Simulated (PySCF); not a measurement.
Members of one family of related compounds. Method: TDDFT CAM-B3LYP/def2-SVPD, vertical, gas phase, core orbitals frozen in the response (PySCF 2.14.0, density-fitted response routines). Geometries: GFN2-xTB; one conformer of each isolated species. Triplets are in the Tamm–Dancoff approximation.

Task: Rank by computed S1–T1 gap, highest first.
A. `FC1=CC=CO1`
B. `[H]/N=C\C1=CC=CO1`
C. `CC#Cc1ccco1`
D. `FC(F)=C(F)C1=CC=CO1`
E. `O=Cc1ccco1`
F. `[SiH3]SC1=CC=CO1`

Result: A (2.27 eV), D (2.12 eV), C (1.85 eV), B (1.61 eV), F (1.40 eV), E (0.80 eV).

```json
{"SMILES": "Fc1ccco1", "S1−T1 (eV)": "2.27", "S1 (eV)": "6.31", "T1 (eV)": "4.04", "S1 mainly": "H→L (97%)", "T1 mainly": "H→L (93%)", "f(S1)": "0.150"}
{"SMILES": "FC(F)=C(F)c1ccco1", "S1−T1 (eV)": "2.12", "S1 (eV)": "5.14", "T1 (eV)": "3.02", "S1 mainly": "H→L (98%)", "T1 mainly": "H→L (93%)", "f(S1)": "0.485"}
{"SMILES": "CC#Cc1ccco1", "S1−T1 (eV)": "1.85", "S1 (eV)": "5.17", "T1 (eV)": "3.32", "S1 mainly": "H→L (92%)", "T1 mainly": "H→L (93%)", "f(S1)": "0.448"}
{"SMILES": "[H]/N=C\\c1ccco1", "S1−T1 (eV)": "1.61", "S1 (eV)": "4.72", "T1 (eV)": "3.11", "S1 mainly": "H-1→L (93%)", "T1 mainly": "H→L (92%)", "f(S1)": "0.003"}
{"SMILES": "[SiH3]Sc1ccco1", "S1−T1 (eV)": "1.40", "S1 (eV)": "5.08", "T1 (eV)": "3.68", "S1 mainly": "H→L (77%)", "T1 mainly": "H→L+1 (85%)", "f(S1)": "0.002"}
{"SMILES": "O=Cc1ccco1", "S1−T1 (eV)": "0.80", "S1 (eV)": "3.91", "T1 (eV)": "3.11", "S1 mainly": "H-1→L (93%)", "T1 mainly": "H→L (92%)", "f(S1)": "0.000"}
```

H and L stand for HOMO and LUMO. For `[H]/N=C\c1ccco1`, `[SiH3]Sc1ccco1` and `O=Cc1ccco1` the leading configurations of S1 and T1 differ. Singlets come from full response and triplets from the Tamm–Dancoff approximation.

Time and hardware: 6 timed runs behind this (TDDFT CAM-B3LYP/def2-SVPD; inputs of 9 to 14 atoms) took 15 s to 1.8 min of wall time each (median 32 s), on one thread (processor not recorded).
